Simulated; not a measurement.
`C=CB(C)Cl`, relaxed with RKS PBE-D4/def2-SVP in the Gaussian-basis code of the program from a rough embedded geometry. The force threshold is 0.03 eV/Å; the program also tests the step.

The species carries charge 0 and has multiplicity 1.

Start:

```xyz
11

C    -0.060    0.259    2.063
C    -0.429    0.313    0.842
B     0.463   -0.201   -0.341
C    -0.142   -0.204   -1.873
Cl    2.130   -0.949   -0.093
H     0.965   -0.147    2.391
H    -0.663    0.630    2.887
H    -1.402    0.686    0.603
H    -1.101   -0.743   -1.867
H    -0.351    0.912   -2.079
H     0.590   -0.556   -2.533
```

```json
{"step": "1", "energy (eV)": "-16390.8905", "largest force (eV/Å)": "4.747", "largest move (Å)": "0.000"}
{"step": "2", "energy (eV)": "-16391.3286", "largest force (eV/Å)": "1.206", "largest move (Å)": "0.111"}
{"step": "3", "energy (eV)": "-16391.3568", "largest force (eV/Å)": "0.816", "largest move (Å)": "0.124"}
{"step": "4", "energy (eV)": "-16391.4056", "largest force (eV/Å)": "0.348", "largest move (Å)": "0.060"}
{"step": "5", "energy (eV)": "-16391.4114", "largest force (eV/Å)": "0.163", "largest move (Å)": "0.026"}
{"step": "6", "energy (eV)": "-16391.4135", "largest force (eV/Å)": "0.043", "largest move (Å)": "0.008"}
{"step": "7", "energy (eV)": "-16391.4136", "largest force (eV/Å)": "0.009", "largest move (Å)": "0.003"}
```

End:

```xyz
11

C    -0.018    0.260    2.123
C    -0.424    0.278    0.833
B     0.424   -0.230   -0.373
C    -0.105   -0.179   -1.848
Cl    2.055   -0.881   -0.056
H     0.978   -0.131    2.393
H    -0.649    0.628    2.950
H    -1.433    0.681    0.619
H    -1.089   -0.695   -1.915
H    -0.317    0.879   -2.122
H     0.578   -0.609   -2.604
```

It took 7 s on 4 threads of an Arm Neoverse V2 on a shared host, with 0.15 GiB of host memory at the peak.
